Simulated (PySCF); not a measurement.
An unknown is described by computed data only.

Formula: C6H11NSi2.

| Quantity | Value |
| --- | --- |
| Rotational structure | rotational constants A, B, C: 2.517, 0.664, 0.533 GHz [GFN2-xTB] |
| NMR, other nuclei | isotropic shieldings of nuclei other than C and H, by class: 186 (1 N), 391 (2 Si) ppm [GIAO PBE0/pcSseg-1] |
| 1H NMR | chemical shifts (computed TMS as zero) by class: 6.96 (1 H), 6.80 (1 H), 6.63 (1 H), 6.57 (1 H), 6.32 (1 H), 4.97 (6 H) ppm [GIAO PBE0/pcSseg-1] |
| 13C NMR | chemical shifts (computed TMS as zero) by class: 155.2 (1 C), 135.8 (1 C), 132.1 (1 C), 132.1 (1 C), 129.6 (1 C), 118.7 (1 C) ppm [GIAO PBE0/pcSseg-1] |
| Dipole | 3.35 D [PBE0/pcSseg-1] |

The electronic properties come from PySCF, for the isolated species, density fitting. Levels stand in brackets. Isolated species at its GFN2-xTB geometry, gas phase. NMR values are class means; diastereotopic atoms form classes of their own.

**Question.** Propose a structure and show how it fits.

**Answer.** Numbering: `[SiH3:1][N:2]([SiH3:3])[CH:4]=[C:5]1[CH:6]=[CH:7][CH:8]=[CH:9]1`. Its formula, C6H11NSi2, gives 4 degrees of unsaturation: 1 ring and 3 π bonds in the structure found. 6 carbons fall into 6 classes; from least to most shielded: vinylic carbon bearing nitrogen [C4] (155.2 ppm), alkene CH carbon [C8] (135.8 ppm), fully substituted alkene carbon [C5] (132.1 ppm), alkene CH carbon [C6] (132.1 ppm), alkene CH carbon [C7] (129.6 ppm), alkene CH carbon [C9] (118.7 ppm). Hydrogen classes from least to most shielded: 1 H on a vinylic carbon bearing nitrogen, C4 (6.96 ppm), 1 H on an alkene CH carbon, C8 (6.80 ppm), 1 H on an alkene CH carbon, C9 (6.63 ppm), 1 H on an alkene CH carbon, C7 (6.57 ppm), 1 H on an alkene CH carbon, C6 (6.32 ppm), 6 H on 2 SiH3 silicons, Si1/Si3 (4.97 ppm). The other shieldings belong to: 186 ppm, nitrogen bridging silicon atoms [N2]; 391 ppm, SiH3 silicon [Si1/Si3]. The optimised geometry has point group C1 and is an asymmetric top. Structure: `[SiH3]N([SiH3])C=C1C=CC=C1`. Computed isomers that give other values at the same levels: `[SiH3]/C=C/[SiH2]n1cccc1` (13C chemical shifts (computed TMS as zero) by class: 159.6 (1 C), 155.1 (1 C), 126.7 (2 C), 117.8 (2 C) ppm); `c1ccn(C2[SiH2]C[SiH2]2)c1` (13C chemical shifts (computed TMS as zero) by class: 122.3 (2 C), 114.0 (2 C), 43.3 (1 C), -9.8 (1 C) ppm); `N[Si@@H]([SiH3])c1ccccc1` (13C chemical shifts (computed TMS as zero) by class: 142.6 (1 C), 139.8 (2 C), 135.9 (1 C), 133.3 (2 C) ppm). The assignments are read from this structure; whether some other isomer fits the data as well wasn't checked.

The values belong to the conformer `[SiH3:1][N:2]([SiH3:3])[CH:4]=[C:5]1[CH:6]=[CH:7][CH:8]=[CH:9]1`: Si1–N2–C4–C5 175°.

Run times: 4 timed runs behind this (PBE0/pcSseg-1 NMR shielding; inputs of 20 atoms) took 79 s to 3.8 min of wall time each, on one thread of Intel Xeon at 2.5 GHz or Intel Xeon at 2.7 GHz (where recorded). Some hosts were shared, so the times are rough.
